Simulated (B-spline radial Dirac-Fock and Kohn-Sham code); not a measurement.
# X-ray emission lines of Es⁵⁷⁺

System: einsteinium as Es⁵⁷⁺, configuration 1s2 2s2 2p6 3s2 3p6 3d10 4s2 4p6 4d6.

These are calculated numbers from a B-spline atomic structure program; the model is Dirac-Fock ΔSCF + Breit + QED. A line energy is the difference of two single-hole energies; the list is a selection of electric-dipole transitions between resolved j subshells. Correlation and solid-state effects are left out.

| line | energy (eV) | wavelength (Å) |
| --- | --- | --- |
| Kβ2' | 137592.4 | 0.090110 |
| Kβ2'' | 137157.4 | 0.090396 |
| Kβ1 | 133252.4 | 0.093045 |
| Kβ3 | 131919.6 | 0.093985 |
| Kα1 | 118019.9 | 0.10505 |
| Kα2 | 112534.3 | 0.11017 |
| Lγ3 | 25982.7 | 0.47718 |
| Lγ2 | 25547.7 | 0.48530 |
| Lγ5 | 24429.9 | 0.50751 |
| Lβ3 | 21642.7 | 0.57287 |
| Lβ1 | 21339.1 | 0.58102 |
| Lβ4 | 20309.9 | 0.61046 |
| Lη | 18973.7 | 0.65345 |
| Lβ6 | 18944.3 | 0.65447 |
| Lα1 | 16109.9 | 0.76961 |
| Lα2 | 15853.5 | 0.78206 |
| Lℓ | 13488.1 | 0.91921 |
| Mζ1 | 3462.6 | 3.5806 |
| Mζ2 | 3284.1 | 3.7753 |
